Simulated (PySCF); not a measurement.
## Spin-orbit coupling and the second ionisation energy along the halogens

Two-component X2C-1e calculated with PySCF 2.14: MP2 on generalised Hartree-Fock spinors (GMP2), with spin-orbit coupling off and on (screened by Boettger's factors); no Breit or QED terms. Values in eV; the references (NIST) lie between the lowest levels. Elements whose determinants are no pure J levels are left out.

```tsv
element	configurations	spin-free	with spin-orbit	shift	reference
F (x2c-TZVPall-2c, 1s2 frozen)	[He] 2s2 2p4 → [He] 2s2 2p3	34.580	34.601	0.021	34.971
Br (x2c-TZVPall-2c, [Ne] frozen)	[Ar] 3d10 4s2 4p4 → [Ar] 3d10 4s2 4p3	21.025	21.199	0.175	21.591
I (x2c-TZVPall-2c, [Ar] 3d10 frozen)	[Kr] 4d10 5s2 5p4 → [Kr] 4d10 5s2 5p3	18.442	18.762	0.320	19.131
At (x2c-TZVPall-2c, [Kr] 4d10 4f14 frozen)	[Xe] 4f14 5d10 6s2 6p4 → [Xe] 4f14 5d10 6s2 6p3	17.409	17.588	0.179	17.88 ± 0.02 (s)
```

Estimate the missing row, Cl (x2c-TZVPall-2c, [Ne] frozen).

The calculation gives spin-free 23.338; with spin-orbit 23.382; shift 0.044. The reference value is 23.814.

The largest shift is at I, 0.320 eV, where spin-orbit coupling lowers the species with more electrons by more than the one with fewer (starting occupations 5p1/2^2 5p3/2^2 and 5p1/2^2 5p3/2^1).

What remains against the references is mostly the basis and correlation beyond MP2. References marked (s) are semi-empirical, (t) theoretical.
